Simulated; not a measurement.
Reactions of CH7BGeS (`CS[BH][GeH3]`).

Isolated molecules relaxed with PBE0-D4/def2-TZVP; ΔE leaves out vibrations. CCSD(T)/CBS is the MP2 limit (def2-TZVPP, def2-QZVPP) plus CCSD(T) − MP2 in def2-TZVPP, frozen cores. This one scheme is used for every species. Elements past krypton have def2 core potentials. For Ge, Te outer-core shells are correlated without core-valence functions, which leaves a few kJ/mol of doubt a bond. Scalar relativity is left out up to krypton. Each species was taken in one conformer, which may not be the lowest.

**Question.** Order these by ΔE at CCSD(T)/CBS, lowest first. (Estimate.)
A. `CS[BH][GeH3]` + `[AlH3]` → `[AlH2][BH][GeH3]` + CH₃SH
B. `CS[BH][GeH3]` + disilane → `[SiH3][SiH2][BH][GeH3]` + CH₃SH
C. `CS[BH][GeH3]` + `N[SiH](O)F` → `O[SiH](F)[NH][GeH3]` + `BSC`
D. `CS[BH][GeH3]` + H₂ → `BSC` + GeH₄
E. `CS[BH][GeH3]` + H₂Te → `CSB[TeH]` + GeH₄
F. `CS[BH][GeH3]` + CH₃NH₂ → `CN[BH][GeH3]` + CH₃SH
G. `CS[BH][GeH3]` + NH₃ → `N[BH][GeH3]` + CH₃SH
H. `CS[BH][GeH3]` + H₂O → `CSBO` + GeH₄

**Answer.** H (-104.0 kJ/mol), E (-58.5 kJ/mol), F (-43.4 kJ/mol), G (-29.9 kJ/mol), D (-16.3 kJ/mol), C (-5.4 kJ/mol), B (+120.2 kJ/mol), A (+133.1 kJ/mol).

Largest T1 diagnostic: 0.014, for `[SiH3][SiH2][BH][GeH3]`.

Wall times of runs on species here: PBE0-D4/def2-TZVP vibrational analysis (16 runs), 0.15 s to 2.4 min each. They ran on 2 to 4 threads of various AMD EPYC, Arm Neoverse and Intel Xeon processors (where recorded), plus one NVIDIA H100 GPU for one of the runs. Some shared hosts and GPUs; development build.
